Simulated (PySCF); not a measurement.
Someone meant to run MP2/STO-3G (PySCF) on H4O4P, charge +1, singlet, at a GFN2-xTB geometry.

PySCF was given this input:
```python
from pyscf import gto, scf, mp

mol = gto.Mole()
mol.atom = '''
    O     0.35340302    1.40601937   -0.68702545
    P    -0.14892471    0.22206164   -0.05069727
    O    -0.43612894    0.14285940    1.46560672
    O    -1.14891758   -0.74359101   -0.70983484
    O     1.29229882   -0.97642049   -0.05329354
    H    -0.39084752    0.98346028    1.92529065
    H    -1.32370569   -0.58065029   -1.63908503
    H     2.17992160   -0.58838213   -0.15370842
    H     1.28325968   -1.77629082    0.50433873
'''
mol.basis = 'sto-3g'
mol.charge = 1
mol.verbose = 4
mol.build()

mf = scf.RHF(mol)
mf.kernel()

pt = mp.MP2(mf, frozen=18)
pt.kernel()
print('E(MP2) = %.10f' % pt.e_tot)
```

Output, abridged:

```
PySCF version 2.14.0

[INPUT] verbose = 4
[INPUT] num. atoms = 9
[INPUT] num. electrons = 50
[INPUT] charge = 1
[INPUT] spin (= nelec alpha-beta = 2S) = 0
[INPUT] symmetry False subgroup None
[INPUT] Mole.unit = angstrom
[INPUT] Symbol           X                Y                Z      unit          X                Y                Z       unit  Magmom
[INPUT]  1 O      0.353403020000   1.406019370000  -0.687025450000 AA    0.667834919394   2.656991535134  -1.298289941106 Bohr   0.0
[INPUT]  2 P     -0.148924710000   0.222061640000  -0.050697270000 AA   -0.281426915080   0.419635682372  -0.095803955563 Bohr   0.0
[INPUT]  3 O     -0.436128940000   0.142859400000   1.465606720000 AA   -0.824164251597   0.269965140320   2.769595307122 Bohr   0.0
[INPUT]  4 O     -1.148917580000  -0.743591010000  -0.709834840000 AA   -2.171139565898  -1.405183357589  -1.341393441274 Bohr   0.0
[INPUT]  5 O      1.292298820000  -0.976420490000  -0.053293540000 AA    2.442090840899  -1.845167308514  -0.100710194809 Bohr   0.0
[INPUT]  6 H     -0.390847520000   0.983460280000   1.925290650000 AA   -0.738594769265   1.858470583588   3.638272038686 Bohr   0.0
[INPUT]  7 H     -1.323705690000  -0.580650290000  -1.639085030000 AA   -2.501441223628  -1.097270022249  -3.097421801575 Bohr   0.0
[INPUT]  8 H      2.179921600000  -0.588382130000  -0.153708420000 AA    4.119454797024  -1.111881082288  -0.290466816840 Bohr   0.0
[INPUT]  9 H      1.283259680000  -1.776290820000   0.504338730000 AA    2.425009341897  -3.356703167379   0.953062073711 Bohr   0.0

nuclear repulsion = 288.579104742631
number of shells = 21
number of NR pGTOs = 99
number of NR cGTOs = 33
basis = sto-3g
ecp = {}

******** <class 'pyscf.scf.hf.RHF'> ********
method = RHF
initial guess = minao
damping factor = 0
level_shift factor = 0
DIIS = <class 'pyscf.scf.diis.CDIIS'>
diis_start_cycle = 1
diis_space = 8
diis_damp = 0
SCF conv_tol = 1e-09
SCF conv_tol_grad = None
SCF max_cycles = 50
direct_scf = True
direct_scf_tol = 1e-13
Set gradient conv threshold to 3.16228e-05
Initial guess from minao.
init E= -635.878785051953
  HOMO = -0.480378912026963  LUMO = 0.108904077101479  gap/eV = 16.03521
cycle= 1 E= -634.084153810569  delta_E= 1.79  |g|= 0.715  |ddm|= 3.86
  HOMO = -0.399943048774687  LUMO = 0.0513931751724176  gap/eV = 12.28148
cycle= 2 E= -634.24488374804  delta_E= -0.161  |g|= 0.377  |ddm|= 1.68
  HOMO = -0.564119951228625  LUMO = 0.0663398319382463  gap/eV = 17.15568
cycle= 3 E= -634.285622898986  delta_E= -0.0407  |g|= 0.0883  |ddm|= 0.62
  HOMO = -0.552937929725136  LUMO = 0.0633882374304184  gap/eV = 16.77109
cycle= 4 E= -634.288500563409  delta_E= -0.00288  |g|= 0.0204  |ddm|= 0.151
  HOMO = -0.561424411853644  LUMO = 0.061742457793117  gap/eV = 16.95723
cycle= 5 E= -634.28880288194  delta_E= -0.000302  |g|= 0.00446  |ddm|= 0.063
  HOMO = -0.559902991938379  LUMO = 0.0625500483905325  gap/eV = 16.93781
cycle= 6 E= -634.288818944167  delta_E= -1.61e-05  |g|= 0.00121  |ddm|= 0.015
  HOMO = -0.559829268635006  LUMO = 0.0626085379529274  gap/eV = 16.93740
cycle= 7 E= -634.288820149048  delta_E= -1.2e-06  |g|= 0.000226  |ddm|= 0.00477
  HOMO = -0.559945995526839  LUMO = 0.062653867887498  gap/eV = 16.94181
cycle= 8 E= -634.288820193479  delta_E= -4.44e-08  |g|= 7.8e-05  |ddm|= 0.000739
  HOMO = -0.559937997638554  LUMO = 0.0626419490405131  gap/eV = 16.94126
cycle= 9 E= -634.288820200699  delta_E= -7.22e-09  |g|= 2.24e-05  |ddm|= 0.000368
  HOMO = -0.559941826984956  LUMO = 0.0626452741664859  gap/eV = 16.94146
cycle= 10 E= -634.288820201349  delta_E= -6.5e-10  |g|= 6.23e-06  |ddm|= 0.00011
  HOMO = -0.559942559392746  LUMO = 0.0626451333549747  gap/eV = 16.94147
Extra cycle  E= -634.288820201382  delta_E= -3.29e-11  |g|= 3.32e-06  |ddm|= 1.59e-05
converged SCF energy = -634.288820201382

******** <class 'pyscf.mp.mp2.RMP2'> ********
nocc = 7, nmo = 15
frozen orbitals 18
E(RMP2) = -634.36208375674  E_corr = -0.0732635553582946
E(SCS-RMP2) = -634.359881004787  E_corr = -0.0710608034054511
E_corr(same-spin) = -0.0194486111821181
E_corr(oppo-spin) = -0.0538149441761765
E(MP2) = -634.3620837567
```

### Question
What went wrong, and how is it mended?

### Answer
frozen counts orbitals, not electrons. The input gave the number of core electrons, 18, so valence orbitals were frozen too and only 7 of the 25 occupied orbitals were correlated (nocc = 7). The run ends without an error, but with the wrong result: -634.36208 Eh against -634.50517 Eh for the correct input (89.8 kcal/mol). Signs: MP2 correlation energy -0.0733 Eh in place of -0.2163 Eh. Mend: give the number of core orbitals, or none as in the mended run.
```diff
-pt = mp.MP2(mf, frozen=18)
+pt = mp.MP2(mf)
 pt.kernel()
```
